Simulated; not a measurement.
`FC1[SiH2]C1=S` + H₂ → `S=C1C[SiH2]1` + H–F at 298.15 K and 1 bar (hydrogenolysis of a C–F bond).

Gas-phase electronic energies from the program, PBE0-D4/def2-TZVP geometries. CCSD(T)/CBS is the MP2 limit (def2-TZVPP, def2-QZVPP) plus CCSD(T) − MP2 in def2-TZVPP, frozen cores. This one scheme is used for every species.

| species | CCSD(T)/CBS energy (Eh) | H − E (kJ/mol) | S (J/(mol·K)) |
| --- | --- | --- | --- |
| `FC1[SiH2]C1=S` | -864.44735 | 126.2 | 323.5 |
| H₂ | -1.17544 | 35.1 | 130.4 |
| `S=C1C[SiH2]1` | -765.27777 | 142.5 | 308.5 |
| H–F | -100.39570 | 33.5 | 173.6 |

H − E and S are ideal-gas, rigid-rotor, harmonic terms from PBE0-D4/def2-TZVP, for one conformer and one mirror image of each species. For small species the MP2-based limit differs from directly extrapolated CCSD(T) by up to some mEh (0.8 for H₂); such offsets cancel only in part. 1 Eh = 2625.50 kJ/mol, R = 8.31446 J/(mol·K).

**Question.** By hand: ΔE, ΔH, ΔS and ΔG.

**Answer.** ΔE = (-765.27777) + (-100.39570) − (-864.44735) − (-1.17544) = -0.05068 Eh = -133.1 kJ/mol. Δ(H − E) = 142.5 + 33.5 − 126.2 − 35.1 = 14.7, so ΔH = -118.4 kJ/mol. ΔS = 308.5 + 173.6 − 323.5 − 130.4 = 28.2 J/(mol·K). ΔG = -118.4 − 298.15 × (28.2)/1000 = -126.8 kJ/mol.

**Question.** By hand: the equilibrium constant, and the temperature at which ΔG would vanish if ΔH and ΔS stayed fixed.

**Answer.** log₁₀ K = −ΔG/(RT ln 10) = 22.2. ΔH and −TΔS have one sign here, so there is no such temperature.

ΔH outweighs TΔS. A doubt of 5 kJ/mol in ΔE shifts log₁₀ K by 0.9 here. Other conformers and mirror images would add mixing entropy, several J/(mol·K) or more a flexible species. These are equilibria of isolated gas molecules and say nothing of rates. Largest T1 diagnostic: 0.017 (customary marks: 0.02 for closed shells, 0.045 for open ones).

Wall times of runs on species here (2 to 8 atoms): CCSD(T)/def2-QZVPP single point (2 runs), 0.15 to 0.75 s each; PBE0-D4/def2-TZVPP single point (4 runs), 0.05 to 13 s each; PBE0-D4/def2-TZVP relaxation (4 runs), 0.15 s to 5.1 min each; CCSD(T)/def2-TZVPP single point (4 runs), 0.1 s to 5.1 min each; PBE0-D4/def2-TZVP vibrational analysis (4 runs), 0.15 s to 8.4 min each; MP2/def2-QZVPP single point (2 runs), 17 to 90 s each. They ran on 2 threads of AMD EPYC or Arm Neoverse V2 (where recorded). Some hosts were shared, so the times are rough. The program was a development build.
